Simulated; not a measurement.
Program: an electronic-structure code.

Input:

```yaml
crystal:
  periodic: [false, false, false]
  atoms:
    - { symbol: Ga, position_ang: [0.520038, 0.207372, 0.148995] }
    - { symbol: H, position_ang: [1.769907, -0.076821, 1.073968] }
    - { symbol: C, position_ang: [0.569385, -0.42632, -1.721087] }
    - { symbol: C, position_ang: [-0.889302, 1.430298, 0.795743] }
    - { symbol: H, position_ang: [0.397416, -2.352573, 1.972483] }
    - { symbol: Cl, position_ang: [-0.659892, -2.207248, 1.264457] }
    - { symbol: H, position_ang: [1.252103, 0.201164, -2.30708] }
    - { symbol: H, position_ang: [-0.414288, -0.381986, -2.197924] }
    - { symbol: H, position_ang: [0.941811, -1.453458, -1.78415] }
    - { symbol: H, position_ang: [-1.033268, 1.352223, 1.876474] }
    - { symbol: H, position_ang: [-0.60786, 2.466862, 0.576978] }
    - { symbol: H, position_ang: [-1.846151, 1.240587, 0.301043] }
basis:
  gaussian: { orbitals: def2-SVP }
hamiltonian:
  xc: { name: BHLYP }
  dispersion: d4
neb:
  order_check: false
  images: 5
  f_tol: 0.03
  max_iterations: 8
  final_atoms:
    - { symbol: Ga, position_ang: [-0.49537596, -0.27467529, -0.08096815] }
    - { symbol: H, position_ang: [1.82881346, -0.49833996, 1.39696341] }
    - { symbol: C, position_ang: [0.56204884, -0.56411751, -1.70140532] }
    - { symbol: C, position_ang: [-0.97085011, 1.36393381, 0.87752179] }
    - { symbol: H, position_ang: [1.42887258, -1.09954982, 1.61679415] }
    - { symbol: Cl, position_ang: [-1.38704858, -2.08347463, 0.75301646] }
    - { symbol: H, position_ang: [1.30529648, 0.22366181, -1.84764191] }
    - { symbol: H, position_ang: [-0.1026111, -0.56606568, -2.57162011] }
    - { symbol: H, position_ang: [1.06493293, -1.5327896, -1.66480073] }
    - { symbol: H, position_ang: [-0.74906123, 1.25049755, 1.94229369] }
    - { symbol: H, position_ang: [-0.43828063, 2.23837946, 0.49505074] }
    - { symbol: H, position_ang: [-2.04683768, 1.54263985, 0.78469599] }
  initial_path:
    images:
      - { positions_ang: [[0.520038, 0.207372, 0.148995], [1.769907, -0.076821, 1.073968], [0.569385, -0.42632, -1.721087], [-0.889302, 1.430298, 0.795743], [0.397416, -2.352573, 1.972483], [-0.659892, -2.207248, 1.264457], [1.252103, 0.201164, -2.30708], [-0.414288, -0.381986, -2.197924], [0.941811, -1.453458, -1.78415], [-1.033268, 1.352223, 1.876474], [-0.60786, 2.466862, 0.576978], [-1.846151, 1.240587, 0.301043]] }
      - { positions_ang: [[0.33657902, 0.13974557, 0.09586407], [1.65793227, -0.25295782, 1.12969154], [0.60210493, -0.47471831, -1.75725936], [-0.92533658, 1.45281325, 0.85398377], [0.53210654, -2.01242558, 1.78540269], [-0.67809636, -2.20531736, 1.2477191], [1.33734094, 0.14949144, -2.25591885], [-0.31533365, -0.42668484, -2.32825097], [0.96171585, -1.50533028, -1.77203216], [-0.95070735, 1.36881902, 1.93047866], [-0.63542654, 2.47430354, 0.59488379], [-1.92298005, 1.29236139, 0.47533774]] }
      - { positions_ang: [[0.15312005, 0.07211913, 0.04273314], [1.54595754, -0.42909464, 1.18541507], [0.63482485, -0.52311662, -1.79343172], [-0.96137116, 1.47532851, 0.91222453], [0.66679707, -1.67227817, 1.59832237], [-0.69630072, -2.20338673, 1.23098119], [1.42257887, 0.09781887, -2.20475771], [-0.21637931, -0.47138367, -2.45857795], [0.9816207, -1.55720256, -1.75991432], [-0.86814671, 1.38541503, 1.98448332], [-0.66299308, 2.48174507, 0.61278958], [-1.9998091, 1.34413577, 0.64963249]] }
      - { positions_ang: [[-0.03033893, 0.0044927, -0.01039779], [1.4339828, -0.60523146, 1.24113861], [0.66754478, -0.57151493, -1.82960407], [-0.99740574, 1.49784376, 0.9704653], [0.80148761, -1.33213075, 1.41124206], [-0.71450509, -2.20145609, 1.21424329], [1.50781681, 0.04614631, -2.15359656], [-0.11742496, -0.51608251, -2.58890492], [1.00152555, -1.60907484, -1.74779647], [-0.78558606, 1.40201105, 2.03848797], [-0.69055962, 2.48918661, 0.63069537], [-2.07663815, 1.39591016, 0.82392723]] }
      - { positions_ang: [[-0.18535127, -0.0885633, -0.03392124], [1.56559302, -0.56960096, 1.29308021], [0.63237946, -0.56904912, -1.78687116], [-0.98855387, 1.45320711, 0.93948413], [1.01061593, -1.25460377, 1.47975942], [-0.93868625, -2.16212894, 1.06050101], [1.44031003, 0.10531814, -2.05161168], [-0.11248701, -0.53274357, -2.58314332], [1.02266135, -1.58364642, -1.72013123], [-0.77341112, 1.35150655, 2.00642321], [-0.60646662, 2.40558422, 0.58548049], [-2.06670466, 1.44482006, 0.81085015]] }
      - { positions_ang: [[-0.34036362, -0.18161929, -0.0574447], [1.69720324, -0.53397046, 1.34502181], [0.59721415, -0.56658332, -1.74413824], [-0.97970199, 1.40857046, 0.90850296], [1.21974426, -1.1770768, 1.54827679], [-1.16286742, -2.12280178, 0.90675873], [1.37280326, 0.16448997, -1.9496268], [-0.10754905, -0.54940463, -2.57738171], [1.04379714, -1.55821801, -1.69246598], [-0.76123618, 1.30100205, 1.97435845], [-0.52237363, 2.32198184, 0.54026561], [-2.05677117, 1.49372995, 0.79777307]] }
      - { positions_ang: [[-0.49537596, -0.27467529, -0.08096815], [1.82881346, -0.49833996, 1.39696341], [0.56204884, -0.56411751, -1.70140532], [-0.97085011, 1.36393381, 0.87752179], [1.42887258, -1.09954982, 1.61679415], [-1.38704858, -2.08347463, 0.75301646], [1.30529648, 0.22366181, -1.84764191], [-0.1026111, -0.56606568, -2.57162011], [1.06493293, -1.5327896, -1.66480073], [-0.74906123, 1.25049755, 1.94229369], [-0.43828063, 2.23837946, 0.49505074], [-2.04683768, 1.54263985, 0.78469599]] }
  n_images: 5
```

Run as:

```bash
$ dft run input.yaml --threads 2 --pin off --max-ram 3072MiB --backend cpu --events-out ev --progress --plain --runs-dir out
```

**Question.** Does this input run?

**Answer.** The program refused the input.

```
Error: YAML parse error: error: line 48 column 3: unknown field `n_images`, expected one of images, spring, climbing, order_check, relax_end_points, f_tol, exx_force_gate, max_iterations, max_displacement, density_extrapolation, optimiser, initial_path, freeze_fraction, magnetization_jump, magnetization_bend, levels_near_fermi, parallel_images, constraints, final_atoms
  --> <input>:48:3
   |
46 |       - { positions_ang: [[-0.34036362, -0.18161929, -0.0574447], […
47 |       - { positions_ang: [[-0.49537596, -0.27467529, -0.08096815], …
48 |   n_images: 5
   |   ^ unknown field `n_images`, expected one of images, spring, climbing, order_check, relax_end_points, f_tol, exx_force_gate, max_iterations, max_displacement, density_extrapolation, optimiser, initial_path, freeze_fraction, magnetization_jump, magnetization_bend, levels_near_fermi, parallel_images, constraints, final_atoms
```

The BHLYP-D4/def2-SVP path search behind this (12 atoms in its input) lasted 0.03 s of wall time on 2 threads of Intel Xeon Platinum 8488C (Sapphire Rapids). The host was shared, so the time is rough. The program was a development build.
